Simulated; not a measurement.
Cost against result

Saddle point of CH$_{8}$AlO$_{2}$Si, doublet (CH₆AlOSi ([CH3][Al][O][SiH3]) + H₂O → CH₄AlO ([CH3][Al][OH]) + SiH₄O ([OH][SiH3]) (still joined by a long Al–O bond); bonds formed: O2–H5; dative contacts that become bonds: Al1–O6; bonds broken: H5–O6; bonds weakened to dative contacts: Al1–O2), PBE0-D4/def2-TZVP structure:

```tsv
atom	x (Å)	y (Å)	z (Å)
Al1	-1.3574	-0.0983	0.4960
O2	0.0303	1.0379	-0.1828
Si3	1.2032	1.2166	-1.3325
C4	-0.8477	-1.9687	0.1787
H5	0.0678	1.1521	0.9663
O6	-0.5177	0.6385	1.9875
H7	1.4853	2.6611	-1.5262
H8	2.4491	0.5264	-0.9112
H9	0.6979	0.6238	-2.5948
H10	-1.5324	-2.6664	0.6673
H11	0.1598	-2.1522	0.5665
H12	-0.8511	-2.2023	-0.8905
H13	-0.9874	1.2315	2.5758
```

Barriers are electronic and count from the start structure reached by relaxing down the imaginary mode. Spin–orbit coupling is left out.

Program: an electronic-structure code. Basis: as named in each row. Cores are frozen in the correlated methods; orbitals are unrestricted. B3LYP uses VWN-RPA correlation. Extrapolation: Hartree–Fock as exp(−7.88 √X), correlation as X^−2.97.

Times are rough, for one single point on 4 threads of a shared host (AMD EPYC 7R13), with one NVIDIA H100 (or a share of it) where marked.

The estimate by CCSD(T) at an estimated basis limit (MP2 extrapolated from triple and quadruple zeta, plus CCSD(T) − MP2 in triple zeta) is 0.532 eV.

```
      method       basis   time (s)  barrier (eV)  method less estimate
          HF      STO-3G    under 1        -0.187                -0.719
      PBE-D4      STO-3G    under 1        -0.932                -1.463
       SPW92    def2-SVP    under 1         0.086                -0.445
    B3LYP-D4       6-31G          2         0.159                -0.372
      PBE-D4    def2-SVP          2         0.270                -0.262
     PBE0-D4    def2-SVP          2         0.369                -0.163
       SPW92  def2-TZVPP          4         0.197                -0.334
         MP2  def2-QZVPP   5 (H100)         0.487                -0.044
      PBE-D4  def2-TZVPP          5         0.369                -0.163
     BLYP-D4  def2-TZVPP          6         0.441                -0.091
     wB97M-V    def2-SVP          7         0.425                -0.107
    B3LYP-D4  def2-TZVPP          7         0.496                -0.036
    BHLYP-D4  def2-TZVPP          8         0.600                 0.068
CAM-B3LYP-D4  def2-TZVPP          8         0.487                -0.045
    PBE-QIDH  def2-TZVPP          8         0.505                -0.027
      B2PLYP  def2-TZVPP          8         0.515                -0.016
   r2SCAN-D4  def2-TZVPP          9         0.439                -0.093
     PBE0-D4  def2-TZVPP          9         0.453                -0.078
  RPA on PBE  def2-TZVPP          9         0.507                -0.024
  r2SCAN0-D4  def2-TZVPP         12         0.495                -0.036
     wB97X-V  def2-TZVPP         13         0.510                -0.022
     CCSD(T)  def2-TZVPP  13 (H100)         0.531                 0.000
     wB97M-V  def2-TZVPP         14         0.515                -0.017
      B97M-V  def2-TZVPP         15         0.618                 0.087
     CCSD(T)    def2-SVP         22         0.510                -0.021
```

All methods are single points on the PBE0-D4 structures; a negative value means that the method puts the saddle structure below the start.

T1 diagnostic: at most 0.013. ⟨S²⟩ of the unrestricted Hartree–Fock references: 0.75 (a pure state has 0.75).

Labels in which every atom is bracketed show which atoms are joined, not bond orders.
